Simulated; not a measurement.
Species: Fe3+. Configuration: [Ar] 3d5.

Method: scalar-relativistic Kohn-Sham, r2SCAN, spin-polarised, spherical densities, finite nucleus; open shells are filled with parallel spins first; meta-GGA in the generalised Kohn-Sham scheme; Fermi nuclear charge, rms radius 3.7377 fm; computed with a radial shooting solver on a logarithmic mesh with Libxc functionals.

Energy parts (eV):
part                      energy
total                 -34580.645
kinetic                34998.138
electron-nucleus      -81841.768
Hartree                13763.842
exchange-correlation   -1500.858

Orbitals (lengths in bohr, moments of r in powers of bohr; <r^-3> diverges for s and p1/2; r(max) is where P^2 peaks; r(90%) holds 90 % of the orbital's charge):
orbital  occ.  eigenvalue (eV)  <r^-3>  r(90%)   r(max)      <r>
1s down     1        -7060.234       -   0.104  0.03827  0.05847
1s up       1        -7060.194       -   0.104  0.03827  0.05847
2s up       1        -867.5230       -   0.413   0.2222   0.2667
2s down     1        -864.0696       -   0.412   0.2220   0.2660
2p up       3        -742.9767   480.0   0.386   0.1800   0.2358
2p down     3        -740.3546   482.7   0.384   0.1797   0.2349
3s up       1        -137.0912       -    1.20   0.6980   0.8024
3s down     1        -129.3322       -    1.21   0.7001   0.8084
3p up       3        -101.5017   61.36    1.29   0.7100   0.8425
3p down     3         -93.7777   59.57    1.31   0.7135   0.8510
3d up       5         -45.7118   5.769    1.62   0.6950   0.9705
3d down     0         -37.9680   5.525    1.69   0.7072    1.006
4s up       0         -31.0130       -    3.24    1.995    2.230
4p up       0         -23.5241   7.160    3.77    2.287    2.575

The highest occupied level is 3d up at -45.712 eV. Summed over all electrons, <r^2> = 13.00 bohr^2, which gives a Langevin (diamagnetic) susceptibility term of -10.3 x 10^-6 cm^3/mol. The spin density at the nucleus is -1.250 e/bohr^3 (1s 0.036, 2s -3.679, 3s 2.393). The electron density at the nucleus is 1.519e+04 e/bohr^3 (large components only). The density falls to 0.001 e/bohr^3 at r = 2.69 bohr. For comparison, the ionisation energy in NIST's Atomic Spectra Database is 54.91 eV (measured). In exact Kohn-Sham theory the highest level is minus the ionisation energy, but local and semilocal functionals leave it too shallow, through self-interaction and a potential that decays too fast; potentials with the right tail come closer.

The run behind this took 0.14 s (wall time) on one thread (processor not recorded).
